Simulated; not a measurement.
# Nudged elastic band run: CH₄F₂OTi

input.yaml

```yaml
crystal:
  periodic: [false, false, false]
  atoms:
    - { symbol: Ti, position_ang: [-0.543381, -0.552973, -0.135178] }
    - { symbol: C, position_ang: [0.792922, 0.955175, -0.474495] }
    - { symbol: O, position_ang: [-0.497016, -0.862267, 1.582844] }
    - { symbol: H, position_ang: [-0.738096, -1.321094, 2.390448] }
    - { symbol: F, position_ang: [-2.095685, 0.026982, -0.676119] }
    - { symbol: F, position_ang: [-0.008465, -1.914446, -1.08301] }
    - { symbol: H, position_ang: [0.490413, 1.845577, 0.100193] }
    - { symbol: H, position_ang: [0.803042, 1.191089, -1.551416] }
    - { symbol: H, position_ang: [1.796366, 0.631958, -0.153266] }
magnetization:
  spin_polarized: true
basis:
  gaussian: { orbitals: def2-SVP }
hamiltonian:
  xc: pbe0
  dispersion: d4
neb:
  order_check: false
  images: 9
  f_tol: 0.05
  max_iterations: 60
  final_atoms:
    - { symbol: Ti, position_ang: [-0.76673716, -0.96539375, -0.12410552] }
    - { symbol: C, position_ang: [0.73582647, 0.92712463, 0.13496249] }
    - { symbol: O, position_ang: [-1.1954908, -1.41807063, 1.33692804] }
    - { symbol: H, position_ang: [0.37347637, 0.5221302, 1.10298922] }
    - { symbol: F, position_ang: [-2.10243804, -0.221688, -1.03027017] }
    - { symbol: F, position_ang: [0.29810412, -2.14380813, -0.92142415] }
    - { symbol: H, position_ang: [1.39058227, 1.76197615, 0.40958232] }
    - { symbol: H, position_ang: [-0.08050617, 1.33843599, -0.48324491] }
    - { symbol: H, position_ang: [1.34728296, 0.19929454, -0.42541632] }
  initial_path:
    images:
      - { positions_ang: [[-0.543381, -0.552973, -0.135178], [0.792922, 0.955175, -0.474495], [-0.497016, -0.862267, 1.582844], [-0.738096, -1.321094, 2.390448], [-2.095685, 0.026982, -0.676119], [-0.008465, -1.914446, -1.08301], [0.490413, 1.845577, 0.100193], [0.803042, 1.191089, -1.551416], [1.796366, 0.631958, -0.153266]] }
      - { positions_ang: [[-0.62411206, -0.64134944, -0.13716504], [0.79684637, 0.93802786, -0.37375045], [-0.51373581, -0.87124158, 1.55043482], [-0.55472229, -1.0547673, 2.09930915], [-2.14121742, -0.00520539, -0.68236253], [-0.03286747, -1.96197891, -1.08920024], [0.50856738, 1.8434949, 0.17346811], [0.7529775, 1.12651445, -1.4509982], [1.80836379, 0.62650641, -0.08973462]] }
      - { positions_ang: [[-0.70484311, -0.72972589, -0.13915209], [0.80077073, 0.92088072, -0.2730059], [-0.53045562, -0.88021615, 1.51802564], [-0.37134857, -0.78844061, 1.8081703], [-2.18674983, -0.03739278, -0.68860606], [-0.05726994, -2.00951182, -1.09539047], [0.52672176, 1.84141279, 0.24674322], [0.702913, 1.06193991, -1.3505804], [1.82036158, 0.62105482, -0.02620324]] }
      - { positions_ang: [[-0.78557417, -0.81810233, -0.14113913], [0.8046951, 0.90373359, -0.17226134], [-0.54717542, -0.88919073, 1.48561646], [-0.18797486, -0.52211391, 1.51703145], [-2.23228225, -0.06958017, -0.69484959], [-0.08167241, -2.05704472, -1.10158071], [0.54487613, 1.83933069, 0.32001833], [0.6528485, 0.99736536, -1.25016261], [1.83235937, 0.61560323, 0.03732814]] }
      - { positions_ang: [[-0.86630522, -0.90647877, -0.14312617], [0.80861947, 0.88658645, -0.07151679], [-0.56389523, -0.8981653, 1.45320728], [-0.00460115, -0.25578722, 1.2258926], [-2.27781467, -0.10176756, -0.70109312], [-0.10607488, -2.10457763, -1.10777094], [0.56303051, 1.83724858, 0.39329344], [0.602784, 0.93279082, -1.14974481], [1.84435716, 0.61015164, 0.10085952]] }
      - { positions_ang: [[-0.94703628, -0.99485522, -0.14511321], [0.81254383, 0.86943931, 0.02922776], [-0.58061504, -0.90713988, 1.4207981], [0.17877257, 0.01053948, 0.93475375], [-2.32334708, -0.13395495, -0.70733665], [-0.13047735, -2.15211054, -1.11396118], [0.58118489, 1.83516648, 0.46656855], [0.5527195, 0.86821627, -1.04932701], [1.85635496, 0.60470005, 0.16439089]] }
      - { positions_ang: [[-0.91097645, -0.98896292, -0.14091168], [0.79720036, 0.88097637, 0.05037471], [-0.70359019, -1.00932603, 1.40402409], [0.21771333, 0.11285762, 0.96840084], [-2.27916527, -0.15150156, -0.77192336], [-0.04476106, -2.15045006, -1.07545377], [0.74306436, 1.82052841, 0.45517131], [0.42607437, 0.96226021, -0.93611059], [1.75454056, 0.52361895, 0.04642945]] }
      - { positions_ang: [[-0.87491663, -0.98307063, -0.13671014], [0.78185689, 0.89251344, 0.07152165], [-0.82656534, -1.11151218, 1.38725008], [0.25665409, 0.21517577, 1.00204794], [-2.23498346, -0.16904817, -0.83651006], [0.04095524, -2.14878957, -1.03694637], [0.90494384, 1.80589035, 0.44377406], [0.29942923, 1.05630416, -0.82289417], [1.65272616, 0.44253785, -0.07153199]] }
      - { positions_ang: [[-0.83885681, -0.97717834, -0.1325086], [0.76651341, 0.9040505, 0.0926686], [-0.9495405, -1.21369833, 1.37047607], [0.29559485, 0.31749391, 1.03569503], [-2.19080165, -0.18659478, -0.90109676], [0.12667153, -2.14712909, -0.99843896], [1.06682332, 1.79125228, 0.43237681], [0.1727841, 1.1503481, -0.70967775], [1.55091176, 0.36145675, -0.18949343]] }
      - { positions_ang: [[-0.80279699, -0.97128604, -0.12830706], [0.75116994, 0.91558757, 0.11381554], [-1.07251565, -1.31588448, 1.35370205], [0.33453561, 0.41981206, 1.06934213], [-2.14661985, -0.20414139, -0.96568347], [0.21238782, -2.14546861, -0.95993156], [1.22870279, 1.77661422, 0.42097956], [0.04613896, 1.24439204, -0.59646133], [1.44909736, 0.28037564, -0.30745488]] }
      - { positions_ang: [[-0.76673716, -0.96539375, -0.12410552], [0.73582647, 0.92712463, 0.13496249], [-1.1954908, -1.41807063, 1.33692804], [0.37347637, 0.5221302, 1.10298922], [-2.10243804, -0.221688, -1.03027017], [0.29810412, -2.14380813, -0.92142415], [1.39058227, 1.76197615, 0.40958232], [-0.08050617, 1.33843599, -0.48324491], [1.34728296, 0.19929454, -0.42541632]] }
```

Command:

```bash
$ dft run input.yaml --threads 4 --pin off --max-ram 5120MiB --backend cpu --events-out ev --progress --plain --runs-dir out
```

Output, in part (warnings, iteration lines, the closing report on the highest movable image, with atoms numbered from 0):

```
NEB end point (image 0): max|allowed force component| = 2.969e-3 eV/Å (the criterion of neb.relax_end_points is 1.000e-2)
NEB end point (image 10): max|allowed force component| = 3.274e-3 eV/Å (the criterion of neb.relax_end_points is 1.000e-2)
NEB iter   1: max|band force component| = 4.790e2 eV/Å  barrier→ = 73.6751 eV  barrier← = 73.3866 eV  Δτ_max = 0.2000 Å  (382 SCF iters)
NEB iter   2: max|band force component| = 1.046e2 eV/Å  barrier→ = 16.9451 eV  barrier← = 16.6566 eV  Δτ_max = 0.2000 Å  (374 SCF iters)
NEB iter   3: max|band force component| = 7.326e1 eV/Å  barrier→ = 10.1351 eV  barrier← = 9.8466 eV  Δτ_max = 0.1846 Å  (351 SCF iters)
NEB iter   4: max|band force component| = 3.430e1 eV/Å  barrier→ = 3.7356 eV  barrier← = 3.4471 eV  Δτ_max = 0.1800 Å  (332 SCF iters)
NEB iter   5: max|band force component| = 1.670e1 eV/Å  barrier→ = 1.4282 eV  barrier← = 1.1397 eV  Δτ_max = 0.1949 Å  (332 SCF iters)
NEB iter   6: max|band force component| = 6.656e0 eV/Å  barrier→ = 1.2104 eV  barrier← = 0.9219 eV  Δτ_max = 0.1074 Å  (333 SCF iters)
NEB iter   7: max|band force component| = 2.287e0 eV/Å  barrier→ = 1.3073 eV  barrier← = 1.0188 eV  Δτ_max = 0.0458 Å  (335 SCF iters)
NEB iter   8: max|band force component| = 5.341e-1 eV/Å  barrier→ = 1.2906 eV  barrier← = 1.0020 eV  CI = image 5  Δτ_max = 0.1983 Å  (316 SCF iters)
NEB iter   9: max|band force component| = 2.488e-1 eV/Å  barrier→ = 1.2983 eV  barrier← = 1.0098 eV  CI = image 5  Δτ_max = 0.1991 Å  (325 SCF iters)
NEB iter  10: max|band force component| = 4.565e-1 eV/Å  barrier→ = 1.2685 eV  barrier← = 0.9800 eV  CI = image 5  Δτ_max = 0.1003 Å  (323 SCF iters)
NEB iter  11: max|band force component| = 3.133e-1 eV/Å  barrier→ = 1.2639 eV  barrier← = 0.9754 eV  CI = image 5  Δτ_max = 0.1998 Å  (329 SCF iters)
NEB iter  12: max|band force component| = 2.001e-1 eV/Å  barrier→ = 1.2572 eV  barrier← = 0.9687 eV  CI = image 5  Δτ_max = 0.1980 Å  (324 SCF iters)
NEB iter  13: max|band force component| = 1.896e-1 eV/Å  barrier→ = 1.2542 eV  barrier← = 0.9657 eV  CI = image 5  Δτ_max = 0.0658 Å  (331 SCF iters)
NEB iter  14: max|band force component| = 1.605e-1 eV/Å  barrier→ = 1.2536 eV  barrier← = 0.9651 eV  CI = image 5  Δτ_max = 0.1922 Å  (331 SCF iters)
NEB iter  15: max|band force component| = 1.154e-1 eV/Å  barrier→ = 1.2536 eV  barrier← = 0.9651 eV  CI = image 5  Δτ_max = 0.1928 Å  (292 SCF iters)
NEB iter  16: max|band force component| = 2.627e-1 eV/Å  barrier→ = 1.2535 eV  barrier← = 0.9650 eV  CI = image 5  Δτ_max = 0.0271 Å  (286 SCF iters)
NEB iter  17: max|band force component| = 6.788e-2 eV/Å  barrier→ = 1.2535 eV  barrier← = 0.9650 eV  CI = image 5  Δτ_max = 0.0176 Å  (268 SCF iters)
NEB iter  18: max|band force component| = 1.818e-2 eV/Å  barrier→ = 1.2535 eV  barrier← = 0.9650 eV  CI = image 5  Δτ_max = 0.0000 Å  (573 SCF iters)
Total energy: -31678.72149038 eV, -1164.1715421628 hartree
Atom 0 at    -0.836926    -0.741894    -0.168625 Å, force     0.000258     0.000221     0.000660 eV/Å
Atom 1 at     0.745839     0.778986    -0.050997 Å, force    -0.000750    -0.000468    -0.000220 eV/Å
Atom 2 at    -0.333550    -1.138224     1.372446 Å, force     0.000282     0.001226     0.000118 eV/Å
Atom 3 at     0.387954    -0.180636     0.974651 Å, force    -0.000455    -0.001004    -0.000279 eV/Å
Atom 4 at    -2.425539     0.003374    -0.239054 Å, force     0.000335    -0.000094     0.000094 eV/Å
Atom 5 at    -0.460344    -1.952672    -1.383558 Å, force    -0.000003    -0.000558    -0.000951 eV/Å
Atom 6 at     0.127668     1.666997    -0.263453 Å, force     0.000417     0.000316     0.000078 eV/Å
Atom 7 at     1.310636     0.489408    -0.952659 Å, force    -0.000230    -0.000019     0.000140 eV/Å
Atom 8 at     1.484361     1.074663     0.711250 Å, force     0.000144     0.000379     0.000359 eV/Å
Dipole moment:     0.386695     0.466469    -0.133273 e Å
```

The forces met the threshold. The profile has 2 maxima (images 5, 8) with wells between them (image 7): this band takes more than one step, which may be the mechanism or a detour left from its start path. A vibrational analysis at the climbing image gives one clearly imaginary mode, 1433i cm⁻¹: a first-order saddle point. The orbitals were unrestricted but ended closed-shell.

Final band (atoms are numbered from 1 in the order of the input):

| image | path coordinate (Å) | energy (kJ/mol) | O3–H4 (Å) | C2–H4 (Å) |
| --- | --- | --- | --- | --- |
| 0 | 0.00 | 0.0 | 0.96 | 3.97 |
| 1 | 0.78 | 0.9 | 0.96 | 3.78 |
| 2 | 1.56 | 3.7 | 0.96 | 3.69 |
| 3 | 2.34 | 12.0 | 0.96 | 3.10 |
| 4 | 3.12 | 42.6 | 0.98 | 2.26 |
| 5 | 3.90 | 120.9 | 1.26 | 1.45 |
| 6 | 4.78 | 32.8 | 2.17 | 1.12 |
| 7 | 5.65 | 31.8 | 2.43 | 1.11 |
| 8 | 6.52 | 35.1 | 2.39 | 1.11 |
| 9 | 7.40 | 31.7 | 2.43 | 1.11 |
| 10 | 8.27 | 27.8 | 2.51 | 1.11 |

Run time: 14 min on 4 threads of Arm Neoverse N1, with other jobs on the host, peak memory 0.4 GiB.
